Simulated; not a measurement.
Reactions of `[CH3][SnH2][SiH2]N`.

Program: an electronic-structure code. Geometries: PBE0-D4/def2-TZVP. ΔE: electronic, gas phase. CBS: MP2 limit from def2 TZ/QZ plus the TZ coupled-cluster correction, frozen cores. This one scheme is used for every species. DFT in def2-TZVPP. B3LYP here is the variant with VWN-RPA as its local correlation; programs differ in this. Elements past krypton have def2 core potentials. For Ga, Sn outer-core shells are correlated without core-valence functions, which leaves a few kJ/mol of doubt a bond. Scalar relativity is left out up to krypton. Each species was taken in one conformer, which may not be the lowest.

```json
{"reaction": "`[CH3][SnH2][SiH2]N` + `SS` → `N[SiH2]SS` + `[CH3][SnH3]`", "ωB97X-V (kcal/mol)": "-13.6", "CCSD/CBS(def2) (kcal/mol)": "-12.5", "B3LYP-D4 (kcal/mol)": "-13.1"}
{"reaction": "`[CH3][SnH2][SiH2]N` + H₂S → `[CH3][SnH2][SiH2]S` + NH₃", "ωB97X-V (kcal/mol)": "-5.1", "CCSD/CBS(def2) (kcal/mol)": "-5.2", "B3LYP-D4 (kcal/mol)": "-5.0"}
{"reaction": "`[CH3][SnH2][SiH2]N` → `[CH3][SnH3]` + `N[SiH]`", "ωB97X-V (kcal/mol)": "42.3", "CCSD/CBS(def2) (kcal/mol)": "41.3", "B3LYP-D4 (kcal/mol)": "39.5"}
{"reaction": "`[CH3][SnH2][SiH2]N` + `C=N` → `C=[N][SnH2][CH3]` + `N[SiH3]`", "ωB97X-V (kcal/mol)": "5.1", "CCSD/CBS(def2) (kcal/mol)": "5.5", "B3LYP-D4 (kcal/mol)": "5.6"}
{"reaction": "`[CH3][SnH2][SiH2]N` + `[OH][Ga]([OH])[OH]` → `C[O][Ga]([OH])[OH]` + `N[SiH2][SnH3]`", "ωB97X-V (kcal/mol)": "18.0", "CCSD/CBS(def2) (kcal/mol)": "20.9", "B3LYP-D4 (kcal/mol)": "18.2"}
{"reaction": "`[CH3][SnH2][SiH2]N` + H–F → `N[SiH2]F` + `[CH3][SnH3]`", "ωB97X-V (kcal/mol)": "-34.9", "CCSD/CBS(def2) (kcal/mol)": "-33.3", "B3LYP-D4 (kcal/mol)": "-33.7"}
{"reaction": "`[CH3][SnH2][SiH2]N` + `C[CH]([AlH2])CCl` → `[CH3][SnH2][SiH2]Cl` + `C[CH]([AlH2])CN`", "ωB97X-V (kcal/mol)": "-8.4", "CCSD/CBS(def2) (kcal/mol)": "-8.1", "B3LYP-D4 (kcal/mol)": "-7.1"}
{"reaction": "`[CH3][SnH2][SiH2]N` + HCl → `[CH3][SnH2][SiH2]Cl` + NH₃", "ωB97X-V (kcal/mol)": "-13.9", "CCSD/CBS(def2) (kcal/mol)": "-13.9", "B3LYP-D4 (kcal/mol)": "-13.5"}
{"reaction": "`[CH3][SnH2][SiH2]N` + `N[SiH2]S[SiH2]F` → `N[SiH2]S[SiH2]N` + `[CH3][SnH2][SiH2]F`", "ωB97X-V (kcal/mol)": "-1.3", "CCSD/CBS(def2) (kcal/mol)": "-0.7", "B3LYP-D4 (kcal/mol)": "-1.1"}
{"reaction": "`[CH3][SnH2][SiH2]N` + `C=NCS[SiH3]` → `C=[N][SnH2][CH3]` + `N[SiH2]CS[SiH3]`", "ωB97X-V (kcal/mol)": "-6.3", "CCSD/CBS(def2) (kcal/mol)": "-7.2", "B3LYP-D4 (kcal/mol)": "-5.6"}
```

(1) Give the CCSD(T)/CBS values in the same order. (Estimate.)

Largest T1 diagnostic: 0.015, for `N[SiH]`.

## Answers

(1) Computed: -12.9, -5.8, 41.8, 5.3, 21.4, -32.3, -7.8, -13.9, -0.8, -7.2 kcal/mol.

Wall times of runs on species here (2 to 15 atoms): PBE0-D4/def2-TZVPP single point (25 runs), 0.15 to 5.5 s each on 2 to 4 threads, plus one NVIDIA H100 GPU for 2 of the runs; wB97X-V/def2-TZVPP single point (25 runs), 0.4 to 13 s each on 2 to 4 threads, plus one NVIDIA H100 GPU for 2 of the runs; CCSD(T)/def2-TZVPP single point (25 runs), 0.25 s to 14 min each on 2 to 4 threads, plus one NVIDIA H100 GPU for 4 of the runs; PBE0-D4/def2-TZVP relaxation (25 runs), 0.6 to 78 s each on 2 to 4 threads, plus one NVIDIA H100 GPU for 3 of the runs. They ran on various AMD EPYC, Arm Neoverse and Intel Xeon processors (where recorded). Some hosts and some GPUs were shared with other jobs. The program was a development build.
